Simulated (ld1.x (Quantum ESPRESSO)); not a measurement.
## protactinium (Pa) RRKJ: all-electron and pseudo phase curves

ld1.x (Quantum ESPRESSO) 7.5 input, shortened:

```
&input
   title='Pa', zed=91., rel=2, dft='PBE', iswitch=3,
   config='[Rn] 5f2 6d1 7s0 7p0', rel_dist='average'
 /
 &inputp
   pseudotype=2, tm=.false., rho0=0.005, lloc=1,
   nlcc=.false.
 /
4
6S  1  0   2.00   0.00  1.55  1.55  0.0
6D  3  2   1.00   0.00  2.35  2.35  0.0
5F  4  3   2.00   0.00  1.70  1.70  0.0
6P  2  1   6.00   0.00  1.75  1.75  0.0
 &test
   configts(1)='5f2 6s2 6p6 6d1 7s0 7p0'
 /
```

Open shells are filled in proportion to 2j + 1 (rel_dist='average').

The phase is arctan(r·u′/u) with u = r·R(r), unwrapped; energies in Ry, scanned from -6 to 5 Ry. A pole is an energy at which the radial function vanishes at the test radius. The pseudo phase is shifted by a multiple of π to meet the all-electron one at the reference energy, and phase errors are pseudo minus all-electron; the curves can meet again beyond the range given. Levels narrower than the energy grid can be missing from the lists of poles.

For each channel, where are the poles, and over which energies does the pseudopotential scatter like the atom?

| channel | radius (bohr) | reference energy (Ry) | poles, all-electron | poles, pseudo | unbroken range about the reference energy with phases within 0.05 rad | phase error 1 Ry above the reference energy (rad) |
| --- | --- | --- | --- | --- | --- | --- |
| s | 2.54 | -4.28 | -3.96, 4.69 | -3.96, 3.59 | below -0.4 | -0.001 |
| p1/2 | 2.54 | -3.04 | -2.46 | -1.79 | not even at the reference energy | +0.144 |
| p3/2 | 2.54 | -2.43 | -1.47 | -1.79 | not even at the reference energy | -0.053 |
| d3/2 | 2.54 | -1.06 | 1.08 | 1.02 | below 3.4 | -0.003 |
| d5/2 | 2.54 | -1.01 | 1.31 | 1.22 | below 3.3 | -0.004 |
| f5/2 | 2.54 | -1.13 | -0.80 | -0.80 | below 0.9 | +0.008 |
| f7/2 | 2.54 | -1.07 | -0.72 | -0.72 | below 1.0 | +0.008 |

A Bessel basis up to 400 Ry misses an occupied level by 0.93 Ry, so cutoffs and ghosts were not judged. The potential misses its own reference levels by up to 5.9 eV, so it is not fit for use.

Phases in the d5/2 channel:

```csv
E (Ry),all-electron,pseudo
-6.00,1.384,1.381
-5.74,1.378,1.375
-5.48,1.371,1.369
-5.22,1.364,1.361
-4.96,1.355,1.353
-4.70,1.346,1.344
-4.44,1.336,1.334
-4.18,1.324,1.322
-3.92,1.310,1.308
-3.66,1.294,1.292
-3.40,1.274,1.272
-3.14,1.250,1.248
-2.88,1.221,1.218
-2.62,1.182,1.180
-2.36,1.130,1.128
-2.10,1.057,1.054
-1.84,0.945,0.942
-1.58,0.760,0.757
-1.32,0.429,0.428
-1.06,-0.112,-0.112
-0.80,-0.667,-0.668
-0.54,-1.015,-1.017
-0.28,-1.210,-1.214
-0.02,-1.328,-1.333
0.24,-1.406,-1.411
0.50,-1.462,-1.468
0.76,-1.505,-1.512
1.02,-1.539,-1.547
1.28,-1.568,-1.577
1.54,-1.593,-1.604
1.80,-1.616,-1.629
2.06,-1.637,-1.653
2.32,-1.658,-1.678
2.58,-1.679,-1.704
2.84,-1.702,-1.732
3.10,-1.726,-1.765
3.36,-1.752,-1.805
3.62,-1.783,-1.856
3.88,-1.821,-1.925
4.14,-1.869,-2.029
4.40,-1.932,-2.200
4.66,-2.022,-2.511
4.92,-2.161,-3.064
```

Time and hardware: the calculation behind this took 2.7 s of wall time on one thread (processor not recorded).
